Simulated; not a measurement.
(1) Predict a relaxed structure of Mn(C5H4F)2 (C10H8F2Mn), charge 0, sextet, at r2SCAN-D4/def2-SVP.

Answers

(1) 
```xyz
21

Mn   -0.3690    0.4830   -0.2936
C    -0.4385   -2.0132   -0.4893
F    -0.3470   -2.8363    0.5606
C    -1.6435   -1.4435   -0.9594
C    -1.2869   -0.5960   -2.0611
C     0.1321   -0.6596   -2.2284
C     0.6643   -1.5354   -1.2339
H    -2.6438   -1.6465   -0.5757
H    -1.9875   -0.0757   -2.7173
H     0.7061   -0.1620   -3.0126
H     1.7110   -1.7820   -1.0543
C     1.5073    0.5779    1.3675
F     2.5991   -0.1903    1.2907
C     1.3567    1.8246    0.7194
C     0.0315    2.2814    1.0250
C    -0.6005    1.2936    1.8441
C     0.3195    0.2198    2.0457
H     2.1181    2.3418    0.1348
H    -0.3829    3.2565    0.7616
H    -1.5971    1.3699    2.2835
H     0.1510   -0.7082    2.5925
```
Point group C2 (tolerance 0.1 Å). The metal has 10 neighbours: C 2.50 Å, C 2.40 Å, C 2.27 Å, C 2.30 Å, C 2.45 Å, C 2.51 Å, C 2.41 Å, C 2.27 Å, C 2.30 Å, C 2.45 Å. This is one stationary point.

At r2SCAN-D4/def2-SVP a doublet of charge 0 lies 0.18 eV below the sextet, each at its own geometry.

Timing: the r2SCAN-D4/def2-SVP relaxation behind this (21 atoms in its input) took 3.6 min (wall time) on 8 threads of Arm Neoverse N1. The command was `dft run in.yaml --threads 8 --pin off --events-out ev --progress --plain --max-ram 19148MiB`. The host was shared, and the program was a development build.
